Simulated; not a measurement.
`N=[C](O)[AlH][F]` + H–F → `N=C(O)F` + `[F][AlH2]`  (substitution at a C–Al bond)

Gas-phase electronic energies from the program, PBE0-D4/def2-TZVP geometries. CCSD(T)/CBS adds triple-zeta CCSD(T) − MP2 to the extrapolated MP2 energy (def2 sets, frozen cores). This one scheme is used for every species. DFT in def2-TZVPP. HSE06 is defined as in plane-wave codes. Each species was taken in one conformer, which may not be the lowest.

| level | ΔE (kJ/mol) |
| --- | --- |
| PBE0-D4 | 19.6 |
| r2SCANh-D4 | 14.5 |
| ωB97M-V | 19.3 |
| B2PLYP | 23.7 |
| BLYP | 21.0 |
| HSE06 | 16.7 |
| CAM-B3LYP | 11.4 |
| MP2/def2-TZVPP | 35.5 |

Q: What does CCSD(T)/CBS give? (An estimate is asked.)

A: Computed: +37.2 kJ/mol. The listed levels differ from it by -17.6, -22.7, -17.9, -13.5, -16.2, -20.5, -25.8, -1.7 kJ/mol.

Largest T1 diagnostic among the species: 0.015.

The D4 term adds +5.7 kJ/mol with B3LYP and +3.2 kJ/mol with PBE0; it sums over pairs of atoms, weighted by their polarisabilities, and B3LYP, whose exchange is more repulsive, gets the larger term. From BLYP to BHLYP (50 % exact exchange), in def2-TZVPP and without D4, ΔE moves by −10.3 kJ/mol.

B3LYP here is the variant with VWN-RPA as its local correlation; programs differ in this.

CCSD(T)/CBS has its own doubt, a few kJ/mol and more with outer-core shells, so smaller differences from it don't rank the levels.

Wall-clock times of runs on species here (2 to 8 atoms): PBE0-D4/def2-TZVPP single point (4 runs), 0.15 to 2.8 s each; PBE0-D4/def2-TZVP vibrational analysis (4 runs), 1.2 s to 1.8 min each. They ran on 2 to 4 threads of AMD EPYC 7B13 or Arm Neoverse V2 (where recorded). Some hosts were shared with other jobs. The program was a development build.
